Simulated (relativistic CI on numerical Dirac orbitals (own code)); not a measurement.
Forbidden transitions in Og LI

Computed by Dirac-Coulomb-Breit CI, orbitals from a KLI potential per configuration, model QED (radiative potential, 1s self-energy scaled to tabulated hydrogen-like ionisation energies up to Z = 110 and extrapolated), unscaled Slater integrals (own radial code, finite nucleus).

Configurations in the expansion (outside the closed core [Kr] 4d10 4f14): 5s2 5p6, 5s2 5p5 5d, 5s2 5p5 5f, 5s 5p6 5d, 5s2 5p5 5g, 5s 5p6 5f, 5s2 5p5 6s, 5s 5p6 5g, 5p6 5d2, 5p5 5d3, 5p5 5d2 5f, 5p5 5d2 5g, 5p5 5d2 6s. Double excitations out of closed p, d and f shells are left out; levels of such configurations are missing from the list, as are those of other unlisted configurations, and high levels can miss mixing partners.

```
λ vac (Å)                 Lower                  Upper  Type   A (s⁻¹)  log gf
   16.104   5s 5p6 5d 3D_1 [24]      5p6 5d2 3P_1 [58]    E2  5.86e+09   -3.17
   16.134   5s 5p6 5d 3D_1 [24]      5p6 5d2 3P_2 [57]    E2  4.21e+09   -3.09
   16.151   5s 5p6 5d 3D_3 [34]      5p6 5d2 3F_4 [60]    E2  8.03e+09   -2.55
   16.160   5s 5p6 5d 3D_2 [25]      5p6 5d2 1G_4 [59]    E2  5.87e+09   -2.68
   16.166   5s 5p6 5d 3D_2 [25]      5p6 5d2 3P_1 [58]    E2  7.15e+08   -4.08
   16.196   5s 5p6 5d 3D_2 [25]      5p6 5d2 3P_2 [57]    E2  1.99e+09   -3.41
   16.217   5s 5p6 5d 3D_1 [24]      5p6 5d2 3F_3 [56]    E2  2.51e+09   -3.16
   16.279   5s 5p6 5d 3D_2 [25]      5p6 5d2 3F_3 [56]    E2  4.14e+09   -2.94
   17.373   5s 5p6 5d 3D_2 [25]      5p6 5d2 3P_0 [55]    E2  8.96e+09   -3.39
   17.385   5s 5p6 5d 3D_3 [34]      5p6 5d2 1G_4 [59]    E2  1.81e+09   -3.13
   17.392   5s 5p6 5d 3D_3 [34]      5p6 5d2 3P_1 [58]    E2  4.15e+09   -3.25
   17.426   5s 5p6 5d 3D_3 [34]      5p6 5d2 3P_2 [57]    E2  3.46e+09   -3.10
   17.522   5s 5p6 5d 3D_1 [24]      5p6 5d2 3F_2 [54]    E2  2.78e+09   -3.19
   17.523   5s 5p6 5d 3D_3 [34]      5p6 5d2 3F_3 [56]    E2  2.57e+09   -3.08
   17.551   5s 5p6 5d 1D_2 [35]      5p6 5d2 1G_4 [59]    E2  3.27e+09   -2.87
   17.593   5s 5p6 5d 1D_2 [35]      5p6 5d2 3P_2 [57]    E2  1.14e+09   -3.58
   17.594   5s 5p6 5d 3D_2 [25]      5p6 5d2 3F_2 [54]    E2  5.79e+09   -2.87
   17.692   5s 5p6 5d 1D_2 [35]      5p6 5d2 3F_3 [56]    E2  1.34e+09   -3.35
   29.754  5s2 5p5 5d 3P°_1 [3]  5s2 5p5 6s 3P°_2 [20]    E2  2.35e+08   -3.81
   29.869  5s2 5p5 5d 3F°_3 [4]  5s2 5p5 6s 3P°_2 [20]    E2  2.34e+08   -3.80
   29.962  5s2 5p5 5d 3D°_2 [5]  5s2 5p5 6s 3P°_2 [20]    E2  2.78e+08   -3.73
   32.464  5s2 5p5 5d 3F°_4 [6]  5s2 5p5 5d 3F°_3 [23]    M1  2.52e+08   -3.55
   32.617  5s2 5p5 5d 3F°_4 [6]  5s2 5p5 5d 3P°_2 [22]    E2  2.83e+08   -3.65
   32.675  5s2 5p5 5d 1D°_2 [7]  5s2 5p5 5d 3F°_3 [23]    E2  1.03e+08   -3.94
   32.831  5s2 5p5 5d 1D°_2 [7]  5s2 5p5 5d 3P°_2 [22]    M1  1.51e+08   -3.91
   33.038  5s2 5p5 5d 3F°_3 [4]  5s2 5p5 5d 3F°_2 [18]    M1  2.68e+08   -3.66
   33.121  5s2 5p5 5d 3D°_3 [8]  5s2 5p5 5d 3F°_3 [23]    M1  1.06e+08   -3.91
   33.152  5s2 5p5 5d 3D°_2 [5]  5s2 5p5 5d 3F°_2 [18]    E2  1.22e+08   -4.00
   34.387  5s2 5p5 5d 3F°_4 [6]  5s2 5p5 6s 3P°_2 [20]    E2  3.97e+08   -3.45
   35.126  5s2 5p5 5d 3D°_3 [8]  5s2 5p5 6s 3P°_2 [20]    E2  1.96e+08   -3.74
```

Terms are leading LS components. Brackets give the number of a level in order of energy, since labels repeat. The list gives strong lines, with weight on those to low levels, among the lowest 200 of 1252 levels, so that lines to higher ones, which can be the strongest, are missing. Levels whose partners in the same complex of configurations lie outside the list can be far off, and so can their lines. Rates are taken at the computed energies, electric ones in the length gauge.

At this charge energies of transitions that change n are usually good to better than 1 %, and those within a shell (Δn = 0) to a few per cent.

LS names give the leading component of a level, which can be under half, so a name can repeat, a term be missing and a line seem to break the LS rules.

The calculation behind this took 0.98 s of wall time on one thread of Intel Xeon 6975P-C (Granite Rapids). The host was shared, so the time is rough.
